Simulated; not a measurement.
Reactions of `BC1C[SiH]1F`.

Program: an electronic-structure code. Geometries: PBE0-D4/def2-TZVP. ΔE: electronic, gas phase. CCSD(T)/CBS adds triple-zeta CCSD(T) − MP2 to the extrapolated MP2 energy (def2 sets, frozen cores). This one scheme is used for every species. Functionals use def2-TZVPP. B3LYP here is the variant with VWN-RPA as its local correlation; programs differ in this. def2 core potentials past Kr. For In, Se, Sn outer-core shells are correlated without core-valence functions, which leaves a few kJ/mol of doubt a bond. Scalar relativity is left out up to krypton. Each species was taken in one conformer, which may not be the lowest.

| reaction | B3LYP-D4 (kJ/mol) | PBE-D4 (kJ/mol) | ωB97M-V (kJ/mol) |
| --- | --- | --- | --- |
| `B[C@@H]1C[Si@@H]1F` + `NCS` → `BSCN` + `F[SiH]1CC1` | -56 | -55 | -53 |
| `B[C@@H]1C[Si@@H]1F` + `[CH2]1[NH][AlH]1` → `B[N]1[CH2][AlH]1` + `F[SiH]1CC1` | -92 | -82 | -87 |
| `B[C@@H]1C[Si@@H]1F` + `NCS` → `BNCS` + `F[SiH]1CC1` | -111 | -103 | -106 |
| `B[C@@H]1C[Si@@H]1F` + `C=C(N)O` → `BOC(=C)N` + `F[SiH]1CC1` | -78 | -66 | -70 |
| `B[C@@H]1C[Si@@H]1F` + `CC[SeH]` → `B[Se]CC` + `F[SiH]1CC1` | -46 | -46 | -42 |
| `B[C@@H]1C[Si@@H]1F` + `[CH3][AlH][CH2][SiH2]F` → `B[SiH2][CH2][AlH][CH3]` + `F[C@H]1C[Si@@H]1F` | 315 | 300 | 322 |
| `B[C@@H]1C[Si@@H]1F` + H₂ → `F[SiH]1CC1` + BH₃ | 39 | 55 | 41 |
| `B[C@@H]1C[Si@@H]1F` + `C=[CH][SnH3]` → `B[C](=C)[SnH3]` + `F[SiH]1CC1` | 26 | 33 | 30 |
| `B[C@@H]1C[Si@@H]1F` + `[OH][In]([OH])[Cl]` → `B[C@H]1C[Si@H]1Cl` + `[OH][In]([OH])[F]` | 93 | 82 | 94 |

Q: Give the CCSD(T)/CBS values in the same order. (Best estimate.)

A: Computed: -54, -85, -104, -72, -49, 328, 41, 28, 93 kJ/mol.

Largest T1 diagnostic: 0.017, for `[OH][In]([OH])[F]`.

Wall times of runs on species here (2 to 15 atoms): PBE-D4/def2-TZVPP single point (21 runs), 0.1 to 4.2 s each on 2 to 4 threads; CCSD(T)/def2-TZVPP single point (21 runs), 0.1 s to 20 min each on 2 to 4 threads, plus one NVIDIA H100 GPU for one of the runs. They ran on various AMD EPYC, Arm Neoverse and Intel Xeon processors (where recorded). Some hosts and some GPUs were shared, and the program was a development build.
